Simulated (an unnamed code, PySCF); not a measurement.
Molecule: C₂H₁₀Si₂, net charge 0, singlet state. 
Geometry from a B3LYP-D3(BJ)/def2-TZVP (unnamed code) optimisation:
```xyz
14

Si     2.1730    -0.4399    -0.6001
C      0.3460     0.0043    -0.6891
C     -0.3460    -0.0043     0.6891
Si    -2.1730     0.4399     0.6001
H      2.8857     0.5271     0.2714
H      2.7985    -0.4196    -1.9456
H      2.3350    -1.7960    -0.0196
H      0.2507     0.9895    -1.1562
H     -0.1491    -0.6974    -1.3675
H     -0.2507    -0.9895     1.1562
H      0.1491     0.6974     1.3675
H     -2.3350     1.7960     0.0196
H     -2.7985     0.4196     1.9456
H     -2.8857    -0.5271    -0.2714
```
Charge 0, spin multiplicity 1.

PBE beside other levels, property by property. Valence correlation only, unless marked. UHF or UKS for open shells. No spin-orbit coupling. Non-relativistic. CBS marks a two-point X^-3 extrapolation of the correlation energy; Hartree-Fock from the larger set. The bracket is a focal-point correction in the basis named. Rows marked 298 K are enthalpies with B3LYP-D3(BJ) harmonic zero-point and thermal terms. Atomisation energies are electronic, to ground-state atoms; the column to compare with has the core term from cc-pwCVTZ added, other frozen-core levels have none. Vertical energies are electronic, to the SCF solution reached for that spin. Frequencies are from the unnamed code or PySCF. The coupled-cluster column (unnamed code) is a level with limits of its own: (a) RI-MP2/CBS(aug-cc-pV(T+d)Z,aug-cc-pV(Q+d)Z)+[CCSD(T)-MP2]/aug-cc-pV(T+d)Z; (b) RI-MP2/CBS(cc-pV(T+d)Z,cc-pV(Q+d)Z)+[CCSD(T)-MP2]/cc-pV(T+d)Z; (c) CCSD(T)/CBS(aug-cc-pV(T+d)Z,aug-cc-pV(Q+d)Z); (d) CCSD(T)/CBS(cc-pV(T+d)Z,cc-pV(Q+d)Z).

```json
[
 {"property": "vertical ionisation energy to the doublet (eV)", "PBE/def2-TZVPD (unnamed code)": "9.61", "SVWN5/def2-TZVPD (unnamed code)": "9.74", "r2SCAN/def2-TZVPD (unnamed code)": "9.73", "PBE0/def2-TZVPD (unnamed code)": "9.88", "coupled cluster": "10.25 (a)"},
 {"property": "atomisation energy (kcal/mol)", "PBE/def2-TZVPD (unnamed code)": "1118.2", "SVWN5/def2-TZVPD (unnamed code)": "1248.6", "r2SCAN/def2-TZVPD (unnamed code)": "1124.6", "PBE0/def2-TZVPD (unnamed code)": "1116.1", "coupled cluster": "1131.0 (c)"},
 {"property": "C-Si bond dissociation enthalpy, 298 K, to [SiH3] (SiH3) + [CH2]C[SiH3] (kcal/mol)", "PBE/def2-TZVPD (unnamed code)": "76.1", "SVWN5/def2-TZVPD (unnamed code)": "90.3", "r2SCAN/def2-TZVPD (unnamed code)": "73.9", "PBE0/def2-TZVPD (unnamed code)": "76.9", "coupled cluster": "83.0 (d)"},
 {"property": "C-C bond dissociation enthalpy, 298 K, to [CH2][SiH3] + [CH2][SiH3] (kcal/mol)", "PBE/def2-TZVPD (unnamed code)": "80.2", "SVWN5/def2-TZVPD (unnamed code)": "99.5", "r2SCAN/def2-TZVPD (unnamed code)": "74.0", "PBE0/def2-TZVPD (unnamed code)": "79.2", "coupled cluster": "83.6 (b)"}
]
```

As the rows show:
- vertical ionisation energy to the doublet: PBE lies 0.64 eV below coupled cluster.
- atomisation energy: PBE lies 12.8 kcal/mol below coupled cluster.
- C-Si bond dissociation enthalpy, 298 K, to [SiH3] (SiH3) + [CH2]C[SiH3]: PBE lies 6.9 kcal/mol below coupled cluster.
- C-C bond dissociation enthalpy, 298 K, to [CH2][SiH3] + [CH2][SiH3]: PBE lies 3.4 kcal/mol below coupled cluster.
